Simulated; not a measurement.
# A geometry optimisation of C2H5BGa with r2SCAN-D4/def2-SVP

The starting geometry of this gas-phase doublet was optimised with GFN2-xTB.

```csv
atom,x (Å),y (Å),z (Å)
C,0.5611,1.6947,-0.4987
C,-0.5540,0.8580,-0.2231
B,-0.5617,-0.6366,-0.4246
Ga,1.3664,0.5270,1.3621
H,-1.5074,-1.2879,-0.1688
H,-1.4106,1.3684,0.2174
H,0.4193,-1.1657,-0.8466
H,0.4363,2.7742,-0.4845
H,1.2763,1.3418,-1.2410
```

Problem. Where would you expect an optimisation with r2SCAN-D4/def2-SVP to take it?

Solution. A new bond forms, giving a structure given below by its coordinates. Distances that change by over a tenth: C1–Ga4 (2.34 → 2.66 Å). Contacts that close: B3–Ga4 (2.87 → 2.30 Å).

The energy falls by 0.29 eV over 10 steps:

| step | E − E(last) (eV) |
| --- | --- |
| 1 | 0.288 |
| 2 | 0.150 |
| 3 | 0.081 |
| 4 | 0.034 |
| 5 | 0.007 |
| 6 | 0.001 |
| 7 | 0.000 |
| 8 | 0.000 |
| 9 | 0.000 |
| 10 | 0.000 |

Final geometry (Å):

```tsv
atom	x (Å)	y (Å)	z (Å)
C	0.4630	1.7910	-0.6513
C	-0.5682	0.9550	-0.2695
B	-0.5000	-0.5837	-0.3065
Ga	1.1502	-0.0073	1.1904
H	-1.4041	-1.3294	-0.0202
H	-1.4351	1.4433	0.1999
H	0.5527	-1.0716	-0.7399
H	0.4197	2.8798	-0.5393
H	1.3476	1.3969	-1.1713
```

Frequencies at the end are all real (lowest 121 cm⁻¹). Open shells are spin-unrestricted. Run with an electronic-structure code, 67 s on 2 threads of Arm Neoverse V2, with other jobs on the host.
